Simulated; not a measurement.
Vertical ionisation energy (eV) of eight boron compounds: PBE beside CAM-B3LYP, computed with an electronic-structure code for isolated molecules in the bases named; differences from unrounded values. The eight are the first of their class met in an unordered collection, after screening for sound electronic states; none was chosen by its value. Functionals give these values as differences of separate SCF runs (ΔSCF), EOM-CCSD as a root; each molecule has one DFT geometry for both levels.

```tsv
molecule	basis	CAM-B3LYP	PBE	difference
B(vinyl)(OH)2 (C2H5BO2), SMILES C=CB(O)O	def2-SVPD	10.32	10.17	-0.16
B(F)(SeH)2 (BFH₂Se₂), SMILES [SeH]B(F)[SeH]	def2-SVPD	9.43	9.01	-0.42
B(CCH)(Me)2 (C4H7B), SMILES CB(C#C)C	def2-SVPD	10.08	9.63	-0.45
B(H)(F)2(HOMe) (CH5BF2O), SMILES CO.FBF (of its parts, which are bonded in the computed structure), neutral, multiplicity 1	def2-SVPD	11.91	11.06	-0.85
B(H)2(OH)(MeCN) (C2H6BNO), SMILES BO.CC#N (of its parts, which are bonded in the computed structure), neutral, multiplicity 1	def2-SVPD	9.70	9.23	-0.47
B(H)2(Me)(HOMe) (C2H9BO), SMILES BC.CO (of its parts, which are bonded in the computed structure), neutral, multiplicity 1	def2-SVPD	10.27	9.76	-0.51
CHBClNO₂, SMILES C(=O)=NB(Cl)O	def2-SVPD	11.46	10.78	-0.68
C2H4BBr, SMILES BrBC=C	def2-SVPD	10.47	10.02	-0.45
```

PBE lies below CAM-B3LYP in 8 and above it in 0 of the eight; the mean signed difference is -0.50 and the largest -0.85 eV.
